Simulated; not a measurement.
Reaction (ligand exchange at the Si–O bond): `OC(=[Se])O[SiH3]` + `OB(O)[TeH]` → `OB(O)[Te][SiH3]` + `OC(O)=[Se]`

Program: an electronic-structure code. Geometries: PBE0-D4/def2-TZVP. ΔE: electronic, gas phase. CCSD(T)/CBS adds triple-zeta CCSD(T) − MP2 to the extrapolated MP2 energy (def2 sets, frozen cores). DFT in def2-TZVPP. B3LYP here is the variant with VWN-RPA as its local correlation; programs differ in this. Elements past krypton have def2 core potentials. For Se, Te outer-core shells are correlated without core-valence functions, which leaves a few kJ/mol of doubt a bond. Scalar relativity is left out up to krypton. One conformer a species, not always the lowest.

Q: Is it downhill or uphill in electronic energy at CCSD(T)/CBS, and by how much? (An estimate is asked.)

A: The calculation gave: Uphill: ΔE = +17.1 kJ/mol.

Q: What do these levels give: B3LYP-D4, PBE0, HF/def2-TZVPP, SCS-MP2/def2-TZVPP, HF/def2-QZVPP, SCS-MP2/def2-QZVPP? (An estimate is asked.)

A: Computed: B3LYP-D4 17.6, PBE0 3.7, HF/def2-TZVPP 28.2, SCS-MP2/def2-TZVPP 22.5, HF/def2-QZVPP 29.9, SCS-MP2/def2-QZVPP 21.3 kJ/mol.

Largest T1 diagnostic among the species: 0.016.

In def2-TZVPP, CCSD(T) changes the Hartree–Fock value by −8.3 kJ/mol (the triples alone add −1.8 kJ/mol) and MP2 changes it by −11.8 kJ/mol.

Wall-clock times of runs on species here (6 to 10 atoms): PBE0-D4/def2-TZVPP single point (4 runs), 2.5 to 2.8 s each; CCSD(T)/def2-TZVPP single point (4 runs), 68 s to 3.4 min each. They ran on 2 to 4 threads of various AMD EPYC and Arm Neoverse processors (where recorded). Some hosts were shared, so the times are rough. The program was a development build.
